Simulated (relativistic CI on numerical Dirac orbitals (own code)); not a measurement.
**Energy levels of Rf⁵⁷⁺**

Calculated at this level of theory: Dirac-Coulomb-Breit CI, KLI orbitals optimised for each configuration, a model potential for QED, unscaled Slater integrals (own radial code, finite nucleus).

Configurations in the expansion (outside the closed core [Ar] 3d10): 4s2 4p6 4d10 4f, 4s2 4p6 4d9 4f2, 4s2 4p5 4d10 4f2, 4s2 4p6 4d10 5s, 4s2 4p4 4d10 4f3, 4s2 4p6 4d10 5p, 4s 4p6 4d10 4f2, 4s2 4p6 4d9 4f 5s, 4s2 4p6 4d8 4f2 5s, 4s2 4p6 4d10 5d, 4s2 4p6 4d9 5s2, 4s2 4p6 4d9 4f 5p, 4s2 4p6 4d10 5f, 4p6 4d10 4f3, 4s2 4p6 4d9 5s 5p, 4s2 4p6 4d10 5g. Levels of other configurations are missing.

The lowest level is 4s2 4p6 4d10 4f 2F°_5/2, with 100 % of that term; Hund's rules for 4s2 4p6 4d10 4f give 2F° with J = 5/2, in agreement.

| No. | Configuration | Term | J | E (eV) | % | Lifetime (s) | jj configuration (%) |
| --- | --- | --- | --- | --- | --- | --- | --- |
| 1 | 4s2 4p6 4d10 4f | 2F° | 5/2 | 0.000 | 100 |  | 4f5/2 (100) |
| 2 | 4s2 4p6 4d10 4f | 2F° | 7/2 | 31.070 | 100 | 5.55e-06 | 4f7/2 (100) |
| 3 | 4d9 4f2(3H) | 4F | 5/2 | 344.431 | 35 | 7.72e-10 | 4d5/2^5 4f5/2^2 (99) |
| 4 | 4d9 4f2(3H) | 4F | 3/2 | 344.724 | 85 | 1.82e-10 | 4d5/2^5 4f5/2^2 (94) |
| 5 | 4d9 4f2(3H) | 4G | 7/2 | 348.628 | 34 | 2.23e-10 | 4d5/2^5 4f5/2^2 (96) |
| 6 | 4d9 4f2(3H) | 2K | 13/2 | 350.704 | 45 |  | 4d5/2^5 4f5/2^2 (100) |
| 7 | 4d9 4f2(3H) | 4H | 9/2 | 353.145 | 31 | 1.43e-08 | 4d5/2^5 4f5/2^2 (99) |
| 8 | 4d9 4f2(1D) | 2D | 5/2 | 354.806 | 24 | 6.57e-10 | 4d5/2^5 4f5/2^2 (96) |
| 9 | 4d9 4f2(3H) | 4I | 11/2 | 355.258 | 31 |  | 4d5/2^5 4f5/2^2 (99) |
| 10 | 4d9 4f2(3F) | 4D | 3/2 | 359.220 | 34 | 2.49e-09 | 4d5/2^5 4f5/2^2 (95) |
| 11 | 4d9 4f2(3F) | 4G | 7/2 | 359.493 | 31 | 9.71e-09 | 4d5/2^5 4f5/2^2 (97) |
| 12 | 4d9 4f2(3F) | 4P | 1/2 | 362.280 | 54 |  | 4d5/2^5 4f5/2^2 (94) |
| 13 | 4d9 4f2(3F) | 2H | 9/2 | 363.336 | 30 | 2.28e-08 | 4d5/2^5 4f5/2^2 (98) |
| 14 | 4d9 4f2(3H) | 4F | 7/2 | 373.898 | 41 | 1.60e-08 | 4d5/2^5 4f5/2 4f7/2 (99) |
| 15 | 4d9 4f2(1S) | 2D | 5/2 | 376.449 | 29 | 2.81e-10 | 4d5/2^5 4f5/2^2 (91) |
| 16 | 4d9 4f2(3H) | 4K | 15/2 | 377.839 | 70 | 4.40e-06 | 4d5/2^5 4f5/2 4f7/2 (100) |
| 17 | 4d9 4f2(3F) | 4F | 9/2 | 377.856 | 42 | 1.07e-10 | 4d5/2^5 4f5/2 4f7/2 (95) |
| 18 | 4d9 4f2(3H) | 4F | 5/2 | 378.617 | 45 | 6.12e-11 | 4d5/2^5 4f5/2 4f7/2 (95) |
| 19 | 4d9 4f2(3F) | 4H | 11/2 | 380.624 | 51 | 6.01e-06 | 4d5/2^5 4f5/2 4f7/2 (99) |
| 20 | 4d9 4f2(1I) | 2G | 7/2 | 381.249 | 38 | 1.50e-10 | 4d5/2^5 4f5/2 4f7/2 (98) |
| 21 | 4d9 4f2(3F) | 4H | 13/2 | 382.175 | 38 | 9.65e-06 | 4d5/2^5 4f5/2 4f7/2 (99) |
| 22 | 4d9 4f2(3H) | 2H | 9/2 | 384.331 | 46 | 1.08e-08 | 4d5/2^5 4f5/2 4f7/2 (99) |
| 23 | 4d9 4f2(1I) | 2L | 17/2 | 384.771 | 71 | 8.02e-04 | 4d5/2^5 4f5/2 4f7/2 (97) |
| 24 | 4d9 4f2(3F) | 4D | 5/2 | 384.849 | 33 | 6.95e-10 | 4d5/2^5 4f5/2 4f7/2 (97) |
| 25 | 4d9 4f2(3H) | 4I | 13/2 | 385.497 | 41 | 3.75e-06 | 4d5/2^5 4f5/2 4f7/2 (100) |
| 26 | 4d9 4f2(1G) | 2H | 11/2 | 386.176 | 35 | 5.57e-06 | 4d5/2^5 4f5/2 4f7/2 (99) |
| 27 | 4d9 4f2(1G) | 2D | 3/2 | 386.258 | 57 | 1.97e-10 | 4d5/2^5 4f5/2 4f7/2 (97) |
| 28 | 4d9 4f2(3H) | 4G | 9/2 | 386.278 | 52 | 3.82e-06 | 4d5/2^5 4f5/2 4f7/2 (98) |
| 29 | 4d9 4f2(3F) | 2G | 7/2 | 386.587 | 27 | 1.97e-10 | 4d5/2^5 4f5/2 4f7/2 (96) |
| 30 | 4d9 4f2(3F) | 4D | 1/2 | 387.897 | 45 | 1.46e-06 | 4d5/2^5 4f5/2 4f7/2 (99) |
| 31 | 4d9 4f2(3F) | 4P | 3/2 | 391.410 | 43 | 5.97e-11 | 4d5/2^5 4f5/2 4f7/2 (97) |
| 32 | 4d9 4f2(3F) | 4H | 11/2 | 391.808 | 57 | 3.91e-06 | 4d5/2^5 4f5/2 4f7/2 (99) |
| 33 | 4d9 4f2(3P) | 4D | 7/2 | 394.025 | 33 | 1.89e-10 | 4d5/2^5 4f5/2 4f7/2 (99) |
| 34 | 4d9 4f2(1I) | 2H | 9/2 | 394.246 | 43 | 5.76e-09 | 4d5/2^5 4f5/2 4f7/2 (97) |
| 35 | 4d9 4f2(1D) | 2D | 5/2 | 397.672 | 35 | 4.38e-11 | 4d5/2^5 4f5/2 4f7/2 (91) |
| 36 | 4d9 4f2(1I) | 2K | 15/2 | 397.898 | 57 | 6.57e-05 | 4d5/2^5 4f5/2 4f7/2 (91) |
| 37 | 4d9 4f2(3P) | 4F | 9/2 | 399.061 | 41 | 5.86e-09 | 4d5/2^5 4f5/2 4f7/2 (98) |
| 38 | 4d9 4f2(1I) | 2I | 13/2 | 399.785 | 56 | 3.17e-05 | 4d5/2^5 4f5/2 4f7/2 (91) |
| 39 | 4d9 4f2(1I) | 2H | 11/2 | 400.726 | 51 | 1.47e-05 | 4d5/2^5 4f5/2 4f7/2 (93) |
| 40 | 4d9 4f2(3P) | 4F | 7/2 | 401.773 | 52 | 2.67e-10 | 4d5/2^5 4f5/2 4f7/2 (97) |
| 41 | 4d9 4f2(3P) | 2P | 1/2 | 402.569 | 44 | 3.13e-06 | 4d5/2^5 4f5/2 4f7/2 (91) |
| 42 | 4d9 4f2(3P) | 2P | 3/2 | 403.135 | 32 | 4.40e-09 | 4d5/2^5 4f5/2 4f7/2 (97) |
| 43 | 4d9 4f2(3P) | 2F | 5/2 | 404.386 | 39 | 4.72e-10 | 4d5/2^5 4f5/2 4f7/2 (98) |
| 44 | 4d9 4f2(3H) | 4G | 5/2 | 405.664 | 39 | 9.91e-13 | 4d5/2^5 4f5/2 4f7/2 (77) |
| 45 | 4d9 4f2(3H) | 4K | 17/2 | 408.866 | 71 | 3.36e-06 | 4d5/2^5 4f7/2^2 (97) |

Energies count from the lowest computed level; ° marks odd parity; lifetimes are radiative, by E1, M1, E2, M2 decay to levels of this space only; some are left blank where a channel outside the calculation adds to the decay or the decay crosses a small, uncertain gap. Percentages are summed over parent terms; the parents shown are those of the largest component, closed shells are left out there. Filled j subshells are mostly left out of the jj labels.

The mean weight of the leading LS term, summed over parents, in these 45 levels is 46 %, and that of the leading jj configuration (from the same eigenvectors) 96 %, so jj coupling describes them better and the LS labels are nominal.

At this charge energies of transitions that change n are usually good to better than 1 %, and those within a shell (Δn = 0) to a few per cent.

LS names give the leading component of a level, which can be under half, so a name can repeat, a term be missing and a line seem to break the LS rules.

Time and hardware: the calculation behind this took 2.3 s of wall time on one thread (processor not recorded).
